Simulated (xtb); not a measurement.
Relaxation of C2H4Ge (intended: SMILES C#[C][GeH3]; bond Ge3-H5 stretched by 0.5 A). Method: GFN2-xTB (xtb).

```bash
xtb start.xyz --gfn 2 --chrg 0 --uhf 0 --ohess vtight --cycles 600 --iterations 500
```

```xyz
7

C     -0.037863     1.390622    -1.488810
C      0.009267     0.591693    -0.587753
Ge     0.083262    -0.663692     0.828173
H     -0.079226     2.092235    -2.280128
H     -1.088063    -2.281680     0.366878
H      1.548732    -1.126332     1.030913
H     -0.436040    -0.003003     2.130700
```

Output:

```
   -------------------------------------------------
          |                Calculation Setup                |
           -------------------------------------------------

          program call               : xtb start.xyz --gfn 2 --chrg 0 --uhf 0 --ohess vtight --cycles 600 --iterations 500
          coordinate file            : start.xyz


molecular fragmentation (1/2 indicates fragments):
1111211
# atoms in fragment 1/2:     6     1
 fragment masses (1/2) :       99.67        1.01
CMA distance (Bohr)    :   4.442
constraining FC (au)   :  0.0500

           -------------------------------------------------
          |                 G F N 2 - x T B                 |
           -------------------------------------------------

        Reference                      10.1021/acs.jctc.8b01176
      * Hamiltonian:
        H0-scaling (s, p, d)           1.850000    2.230000    2.230000
        zeta-weighting                 0.500000
      * Dispersion:
        s8                             2.700000
        a1                             0.520000
        a2                             5.000000
        s9                             5.000000
      * Repulsion:
        kExp                           1.500000    1.000000
        rExp                           1.000000
      * Coulomb:
        alpha                          2.000000
        third order                    shell-resolved
        anisotropic                    true
        a3                             3.000000
        a5                             4.000000
        cn-shift                       1.200000
        cn-exp                         4.000000
        max-rad                        5.000000


          ...................................................
          :                      SETUP                      :
          :.................................................:
          :  # basis functions                  22          :
          :  # atomic orbitals                  21          :
          :  # shells                           11          :
          :  # electrons                        16          :
          :  max. iterations                   500          :
          :  Hamiltonian                  GFN2-xTB          :
          :  restarted?                      false          :
          :  GBSA solvation                  false          :
          :  PC potential                    false          :
          :  electronic temp.          300.0000000     K    :
          :  accuracy                    1.0000000          :
          :  -> integral cutoff          0.2500000E+02      :
          :  -> integral neglect         0.1000000E-07      :
          :  -> SCF convergence          0.1000000E-05 Eh   :
          :  -> wf. convergence          0.1000000E-03 e    :
          :  Broyden damping             0.4000000          :
          :  net charge                          0          :
          :  unpaired electrons                  0          :
          ...................................................

 iter      E             dE          RMSdq      gap      omega  full diag
   1     -8.1249613 -0.812496E+01  0.946E+00    2.98       0.0  T
   2     -8.1318997 -0.693839E-02  0.755E+00    4.44       1.0  T
   3     -8.2525152 -0.120616E+00  0.365E+00    4.29       1.0  T
   4     -8.2231568  0.293584E-01  0.306E+00    4.33       1.0  T
   5     -8.2524087 -0.292519E-01  0.142E+00    4.31       1.0  T
   6     -8.2643903 -0.119816E-01  0.237E-01    4.23       1.0  T
   7     -8.2643845  0.578563E-05  0.105E-01    4.22       1.0  T
   8     -8.2644202 -0.357261E-04  0.299E-02    4.23       1.3  T
   9     -8.2644218 -0.153799E-05  0.368E-03    4.23      10.3  T
  10     -8.2644218 -0.549555E-08  0.192E-03    4.23      19.6  T
  11     -8.2644218 -0.320578E-08  0.357E-04    4.23     105.7  T
  12     -8.2644218 -0.532907E-13  0.131E-04    4.23     289.1  T

   *** convergence criteria satisfied after 12 iterations ***

         #    Occupation            Energy/Eh            Energy/eV
      -------------------------------------------------------------
         1        2.0000           -0.6316884             -17.1891
         2        2.0000           -0.6118185             -16.6484
         3        2.0000           -0.5279005             -14.3649
         4        2.0000           -0.4508070             -12.2671
         5        2.0000           -0.4482209             -12.1967
         6        2.0000           -0.4404220             -11.9845
         7        2.0000           -0.4286872             -11.6652
         8        2.0000           -0.4031760             -10.9710 (HOMO)
         9                         -0.2477710              -6.7422 (LUMO)
        10                         -0.2079521              -5.6587
        11                         -0.1725132              -4.6943
        12                         -0.1196126              -3.2548
[...]
     2   6 C        1.878    -0.058    32.690     9.235
     3  32 Ge       3.719     0.099   169.852    23.398
     4   1 H        0.928     0.080     1.976     2.198
     5   1 H        0.940    -0.014     3.316     2.847
     6   1 H        0.940    -0.014     3.317     2.847
     7   1 H        0.940    -0.014     3.316     2.847

 Mol. C6AA /au·bohr⁶  :        981.187617
 Mol. C8AA /au·bohr⁸  :      44233.281612
 Mol. α(0) /au        :         52.682923


Wiberg/Mayer (AO) data.
largest (>0.10) Wiberg bond orders for each atom

 ---------------------------------------------------------------------------
     #   Z sym  total        # sym  WBO       # sym  WBO       # sym  WBO
 ---------------------------------------------------------------------------
     1   6 C    3.975 --     2 C    2.891     4 H    0.964
     2   6 C    3.960 --     1 C    2.891     3 Ge   0.950
     3  32 Ge   3.637 --     2 C    0.950     7 H    0.863     5 H    0.863
                             6 H    0.863
     4   1 H    0.994 --     1 C    0.964
     5   1 H    1.000 --     3 Ge   0.863
     6   1 H    1.000 --     3 Ge   0.863
     7   1 H    1.000 --     3 Ge   0.863
 ---------------------------------------------------------------------------

Topologies differ in total number of bonds
Writing topology from bond orders to xtbtopo.mol

molecular dipole:
                 x           y           z       tot (Debye)
 q only:       -0.000       0.004      -0.004
   full:       -0.001       0.032      -0.038       0.125
molecular quadrupole (traceless):
                xx          xy          yy          xz          yz          zz
 q only:       -0.808      -0.028       0.192       0.033      -1.195       0.616
  q+dip:       -2.756      -0.093       0.654       0.111      -4.072       2.102
   full:       -1.552      -0.053       0.369       0.064      -2.294       1.183

           -------------------------------------------------
          |                Geometry Summary                 |
           -------------------------------------------------

      molecular mass/u    :      100.6807850
   center of mass at/Å    :        0.0083632      -0.3057572       0.3648594
  moments of inertia/u·Å² :        0.6017989E+01   0.1399828E+03   0.1399833E+03
rotational constants/cm⁻¹ :        0.2801207E+01   0.1204264E+00   0.1204261E+00

 * 4 selected distances

     #   Z          #   Z                                           value/Å
     1   6 C        2   6 C                                       1.2029305 (min)
     3  32 Ge       5   1 H                                       1.4908246
     3  32 Ge       6   1 H                                       1.4908602
     3  32 Ge       7   1 H                                       1.4908659 (max)

 * 2 distinct bonds (by element types)

   Z      Z             #   av. dist./Å        max./Å        min./Å
   6 C    6 C           1     1.2029305     1.2029305     1.2029305
   1 H   32 Ge          3     1.4908502     1.4908659     1.4908246

           -------------------------------------------------
          |               Frequency Printout                |
           -------------------------------------------------
 projected vibrational frequencies (cm⁻¹)
eigval :       -0.00    -0.00    -0.00    -0.00    -0.00     0.00
eigval :      206.88   207.01   529.06   542.94   543.13   679.84
eigval :      679.98   775.76   841.08   841.12  2021.86  2095.43
eigval :     2095.63  2186.78  3345.82
 reduced masses (amu)
Refinement of some symmetry elements was terminated before convergence was reached.
Some symmetry elements may remain unidentified.
Molecule has the following symmetry elements: (C3) 3*(sigma)
It seems to be the C3v point group
   1:  6.06   2: 17.23   3: 45.62   4: 66.02   5: 64.19   6: 13.08   7: 10.22   8: 10.21
   9: 26.82  10:  5.71  11:  5.71  12:  3.02  13:  3.02  14:  2.72  15:  1.64  16:  1.64
  17:  1.30  18:  2.14  19:  2.14  20: 11.04  21:  2.50
 IR intensities (km·mol⁻¹)
   1:  0.00   2:  0.00   3:  0.00   4:  0.00   5:  0.00   6:  0.02   7:  1.61   8:  1.59
   9: 38.58  10: 97.59  11: 97.32  12: 66.27  13: 65.78  14:358.93  15:108.28  16:108.22
  17:131.73  18:444.30  19:444.15  20: 16.86  21:  0.02
 Raman intensities (Ä⁴*amu⁻¹)
   1:  0.00   2:  0.00   3:  0.00   4:  0.00   5:  0.00   6:  0.00   7:  0.00   8:  0.00
   9:  0.00  10:  0.00  11:  0.00  12:  0.00  13:  0.00  14:  0.00  15:  0.00  16:  0.00
  17:  0.00  18:  0.00  19:  0.00  20:  0.00  21:  0.00
 output can be read by thermo (or use thermo option).
 writing <g98.out> molden fake output.
 recommended (thermochemical) frequency scaling factor: 1.0
           -------------------------------------------------
          |             Thermodynamic Functions             |
           -------------------------------------------------

c3v symmetry found (for desy threshold:  0.10E+00) used in thermo

          ...................................................
          :                      SETUP                      :
          :.................................................:
          :  # frequencies                          15      :
          :  # imaginary freq.                       0      :
          :  linear?                             false      :
          :  only rotor calc.                    false      :
          :  symmetry                              c3v      :
          :  rotational number                       3      :
          :  scaling factor                  1.0000000      :
          :  rotor cutoff                   50.0000000 cm⁻¹ :
          :  imag. cutoff                  -20.0000000 cm⁻¹ :
          :.................................................:

    mode    ω/cm⁻¹     T·S(HO)/kcal·mol⁻¹    T·S(FR)/kcal·mol⁻¹   T·S(vib)
   ------------------------------------------------------------------------
       1    206.88    -0.61747 ( 99.66%)    -0.63560 (  0.34%)    -0.61754
       2    207.01    -0.61712 ( 99.66%)    -0.63541 (  0.34%)    -0.61719
   ------------------------------------------------------------------------

   temp. (K)  partition function   enthalpy   heat capacity  entropy
                                   cal/mol     cal/K/mol   cal/K/mol   J/K/mol
 298.15  VIB   3.62                 1352.695     10.782      7.094
         ROT  0.874E+04              888.752      2.981     21.018
         INT  0.317E+05             2241.447     13.763     28.112
         TR   0.977E+27             1481.254      4.968     39.720
         TOT                        3722.7013    18.7311    67.8322   283.8099

       T/K    H(0)-H(T)+PV         H(T)/Eh          T*S/Eh         G(T)/Eh
   ------------------------------------------------------------------------
    298.15    0.593250E-02    0.460108E-01    0.322293E-01    0.137815E-01
   ------------------------------------------------------------------------

         :::::::::::::::::::::::::::::::::::::::::::::::::::::
         ::                  THERMODYNAMIC                  ::
         :::::::::::::::::::::::::::::::::::::::::::::::::::::
         :: total free energy          -8.137430585080 Eh   ::
         ::.................................................::
         :: total energy               -8.151212073448 Eh   ::
         :: zero point energy           0.040078251197 Eh   ::
         :: G(RRHO) w/o ZPVE           -0.026296762830 Eh   ::
         :: G(RRHO) contrib.            0.013781488368 Eh   ::
         :::::::::::::::::::::::::::::::::::::::::::::::::::::

optimized geometry written to: xtbopt.xyz


           -------------------------------------------------
          | TOTAL ENERGY               -8.151212073448 Eh   |
          | TOTAL ENTHALPY             -8.105201320097 Eh   |
          | TOTAL FREE ENERGY          -8.137430585080 Eh   |
          | GRADIENT NORM               0.000108360583 Eh/α |
          | HOMO-LUMO GAP               6.122372738025 eV   |
           -------------------------------------------------
```

Outcome: the intended bonds are there; minimum. Bonds are judged by distance (1.2 times the sum of covalent radii, 1.32 for bridging hydrogen, 1.5 where pieces are held stiffly; atoms across a flat four-ring of two O, N, S or halogen bridges, and doubly bridged s-block atoms, are not joined).
